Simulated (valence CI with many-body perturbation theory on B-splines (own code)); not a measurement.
**Energy levels of Pa⁴⁰⁺**

Calculated by relativistic CI+MBPT: five valence electrons over a frozen Dirac-Fock core [Kr] 4d10, radial functions for each j: 7 s, 7 p, 7 d, 7 f, 4 g, 2 h, with the one-electron correlation potential Σ1 (screened to all orders), the two-electron term Σ2, the three-electron term Σ3, Breit, model QED; selected single and double excitations, second order for the rest, scaled by the run's own slope (own B-spline code, finite nucleus).

The last digits are not significant, and no measured levels were compared; by estimate large intervals hold to a few tenths of a per cent, small ones and those within an open d or f shell to about a per cent. Among the levels kept, up to 950 cm⁻¹ of a level comes from second order outside the variational space, and about a tenth of that is noise between levels of different J, which matters for small intervals. Only levels of the ground parity were solved; by the run's estimate the other parity begins above the list, which can be wrong where configurations are misplaced.

Levels 136 to 180 of 194, with energies above the lowest level, (4f5/2^5) J=5/2. "Leading %" is the weight of the configuration and term that name the level; weights of strongly mixed levels are sums over their largest components and can fall short. In the jj column 3d3/2^4 stands for four electrons in 3d with j = 3/2.

```tsv
No.	Configuration	Term	J	E (eV)	Leading %	Second component	Leading jj	g
136	4f⁵	²H°	9/2	55.846	43	28 % 4f⁵ ⁴F°	4f5/2 4f7/2^4 (38 %)	1.022
137	4f⁵	²I°	11/2	56.293	24	21 % 4f⁵ ⁴G°	4f5/2^2 4f7/2^3 (52 %)	1.067
138	4f⁵	²I°	13/2	56.602	49	23 % 4f⁵ ⁴H°	4f5/2 4f7/2^4 (83 %)	1.074
139	4f⁵	²D°	3/2	56.606	27	25 % 4f⁵ ⁴P°	4f5/2 4f7/2^4 (51 %)	1.150
140	4f⁵	⁴D°	1/2	56.852	55	41 % 4f⁵ ²P°	4f5/2^2 4f7/2^3 (81 %)	0.375
141	4f⁵	²K°	15/2	56.876	44	34 % 4f⁵ ²L°	4f5/2 4f7/2^4 (65 %)	1.038
142	4f⁵	²F°	7/2	56.984	55	24 % 4f⁵ ²G°	4f5/2 4f7/2^4 (64 %)	1.093
143	4f⁵	²F°	7/2	57.357	46	21 % 4f⁵ ²G°	4f5/2^2 4f7/2^3 (65 %)	1.113
144	4f⁵	²K°	13/2	57.659	48	42 % 4f⁵ ²I°	4f5/2^2 4f7/2^3 (88 %)	1.014
145	4f⁵	⁴F°	3/2	57.899	27	20 % 4f⁵ ⁴S°	4f5/2^2 4f7/2^3 (61 %)	1.180
146	4f⁵	²H°	9/2	58.193	37	26 % 4f⁵ ⁴F°	4f5/2^2 4f7/2^3 (47 %)	1.045
147	4f⁵	⁴I°	15/2	58.358	42	35 % 4f⁵ ²L°	4f5/2^2 4f7/2^3 (63 %)	1.071
148	4f⁵	⁴I°	11/2	58.585	36	22 % 4f⁵ ⁴G°	4f5/2^2 4f7/2^3 (51 %)	1.044
149	4f⁵	²G°	7/2	58.772	50	12 % 4f⁵ ⁴G°	4f5/2^2 4f7/2^3 (86 %)	0.980
150	4f⁵	⁴G°	5/2	58.866	30	27 % 4f⁵ ⁴D°	4f5/2^2 4f7/2^3 (64 %)	1.093
151	4f⁵	²F°	5/2	59.159	46	25 % 4f⁵ ²D°	4f5/2 4f7/2^4 (75 %)	0.994
152	4f⁵	²H°	9/2	59.169	32	31 % 4f⁵ ²G°	4f5/2 4f7/2^4 (68 %)	1.034
153	4f⁵	²P°	3/2	59.584	36	29 % 4f⁵ ²D°	4f5/2 4f7/2^4 (60 %)	1.009
154	4f⁵	²I°	13/2	59.841	56	19 % 4f⁵ ²K°	4f5/2^2 4f7/2^3 (49 %)	1.054
155	4f⁵	²I°	11/2	60.266	49	43 % 4f⁵ ⁴G°	4f5/2^2 4f7/2^3 (86 %)	1.082
156	4f⁵	²H°	9/2	60.529	56	23 % 4f⁵ ²G°	4f5/2^2 4f7/2^3 (73 %)	0.976
157	4f⁵	⁴F°	5/2	60.697	43	33 % 4f⁵ ²F°	4f5/2^2 4f7/2^3 (53 %)	1.014
158	4f⁵	²D°	3/2	61.095	34	19 % 4f⁵ ²P°	4f5/2 4f7/2^4 (47 %)	1.161
159	4f⁵	²G°	7/2	61.428	45	32 % 4f⁵ ²F°	4f5/2 4f7/2^4 (58 %)	1.016
160	4f⁵	²H°	11/2	62.645	46	26 % 4f⁵ ²I°	4f5/2 4f7/2^4 (82 %)	1.044
161	4f⁵	²F°	5/2	63.781	31	19 % 4f⁵ ⁴G°	4f5/2 4f7/2^4 (52 %)	1.025
162	4f⁵	⁴G°	7/2	64.238	32	22 % 4f⁵ ²G°	4f5/2^2 4f7/2^3 (83 %)	1.052
163	4f⁵	²K°	15/2	64.521	43	36 % 4f⁵ ²L°	4f5/2^2 4f7/2^3 (44 %)	1.037
164	4f⁵	⁴I°	13/2	64.619	42	22 % 4f⁵ ²K°	4f5/2 4f7/2^4 (65 %)	1.055
165	4f⁵	²F°	5/2	65.110	35	33 % 4f⁵ ²D°	4f5/2 4f7/2^4 (45 %)	1.000
166	4f⁵	²G°	7/2	65.524	33	29 % 4f⁵ ⁴D°	4f5/2 4f7/2^4 (75 %)	1.111
167	4f⁵	²H°	11/2	65.551	56	25 % 4f⁵ ²I°	4f5/2 4f7/2^4 (73 %)	1.047
168	4f⁵	²P°	1/2	65.569	70	28 % 4f⁵ ⁴D°	4f5/2^2 4f7/2^3 (54 %)	0.527
169	4f⁵	²P°	3/2	66.047	41	24 % 4f⁵ ²D°	4f5/2 4f7/2^4 (47 %)	1.102
170	4f⁵	²G°	9/2	66.352	43	27 % 4f⁵ ²H°	4f5/2 4f7/2^4 (44 %)	1.059
171	4f⁵	²K°	15/2	67.297	63	23 % 4f⁵ ⁴I°	4f5/2^2 4f7/2^3 (50 %)	1.086
172	4f⁵	²L°	17/2	67.952	63	23 % 4f⁵ ²M°	4f5/2 4f7/2^4 (90 %)	1.042
173	4f⁵	²G°	9/2	67.978	46	32 % 4f⁵ ²H°	4f5/2 4f7/2^4 (55 %)	1.063
174	4f⁵	⁴G°	7/2	68.406	24	19 % 4f⁵ ²G°	4f5/2 4f7/2^4 (58 %)	1.104
175	4f⁵	²I°	13/2	68.590	56	26 % 4f⁵ ²K°	4f5/2 4f7/2^4 (89 %)	1.053
176	4f⁵	⁴G°	9/2	68.851	29	26 % 4f⁵ ²G°	4f5/2 4f7/2^4 (37 %)	1.096
177	4f⁵	²H°	11/2	68.864	42	28 % 4f⁵ ²I°	4f5/2^2 4f7/2^3 (55 %)	1.079
178	4f⁵	²D°	3/2	69.661	36	35 % 4f⁵ ²P°	4f7/2^5 (46 %)	1.165
179	4f⁵	²K°	15/2	70.382	56	19 % 4f⁵ ⁴I°	4f5/2 4f7/2^4 (82 %)	1.069
180	4f⁵	²G°	9/2	70.565	29	26 % 4f⁵ ⁴G°	4f7/2^5 (51 %)	1.074
```

Where two levels of one J and parity lie close, their mixing, g and order are uncertain.

Cost: the calculation behind this took 6 min (wall time) on one thread of Intel Xeon at 2.3 GHz. The host was shared, so the time is rough.
